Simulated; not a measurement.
An input meant for the cluster Ti₂O₄⁻ (charge -1, doublet).

```yaml
crystal:
  periodic: [false, false, false]
  atoms:
    - {symbol: Ti, position_ang: [0.331448, -1.258281, -0.368165]}
    - {symbol: Ti, position_ang: [-0.331549, 1.257736, 0.367927]}
    - {symbol: O, position_ang: [1.707991, -2.207663, -0.318068]}
    - {symbol: O, position_ang: [0.339305, 0.430793, -1.167921]}
    - {symbol: O, position_ang: [-0.340322, -0.431542, 1.167345]}
    - {symbol: O, position_ang: [-1.706872, 2.208957, 0.318892]}
basis:
  gaussian: {orbitals: def2-TZVP}
total_charge: -4
hamiltonian: {xc: {name: revPBE}, dispersion: d3bj, pseudopotentials: {relativity: none}}
output: {forces: true}
```

```sh
$ dft run in.yaml --threads 4 --pin off --events-out ev --progress --plain --max-ram 4787MiB
```

Output, abridged:

```
Functional definition: revPBE
1430 factors; their error is unknown
mean field evaluation 1: about -54242.5417 eV, gradient 2.3e2 eV
mean field evaluation 2: about -53351.5485 eV, gradient 6.4e2 eV
mean field evaluation 4: about -54203.8007 eV, gradient 3.5e2 eV
mean field evaluation 8: about -54399.4377 eV, gradient 1.3e1 eV
mean field evaluation 16: about -54403.1500 eV, gradient 5.0e-5 eV
mean field evaluation 32: about -54399.6907 eV, gradient 4.9e0 eV
mean field -54403.14996489 eV, -1999.2788854304 hartree, gradient 1.5e-5 eV, S^2 0.000000; 1 other end points of the search recorded, 0 dependent functions left out
reference -54403.15000087 eV, -1999.2788867526 hartree; 40, 40 occupied and 174, 174 virtual orbitals, 1430 factors
Total energy: -54403.49816358 eV, -1999.2916814961 hartree
Atom 0 at     0.331448    -1.258281    -0.368165 Å, force    -1.262675    -1.355863    -0.868195 eV/Å
Atom 1 at    -0.331549     1.257736     0.367927 Å, force     1.263505     1.353329     0.867633 eV/Å
Atom 2 at     1.707991    -2.207663    -0.318068 Å, force     1.145452    -0.288007     0.226985 eV/Å
Atom 3 at     0.339305     0.430793    -1.167921 Å, force     0.129492     0.164562    -0.443887 eV/Å
Atom 4 at    -0.340322    -0.431542     1.167345 Å, force    -0.129152    -0.163140     0.444405 eV/Å
Atom 5 at    -1.706872     2.208957     0.318892 Å, force    -1.146622     0.289118    -0.226941 eV/Å
Dipole moment:    -0.000545     0.001118     0.000261 e Å
```

In this input the charge is far from what the species holds (-4 typed, -1 meant). The run converged. The result belongs to that input, not to the species as meant.

A multiply charged anion in the gas phase is held together partly by the finite basis. The highest occupied level of an anion often lies above zero with these methods, and sets without diffuse functions describe the outer electron poorly. This restricted singlet of an open-shell metal wasn't tested against broken symmetry.

The calculation behind this (6 atoms in its input) took 6 s of wall time on 4 threads of Arm Neoverse V2. The host was shared with other jobs. The program was a development build.
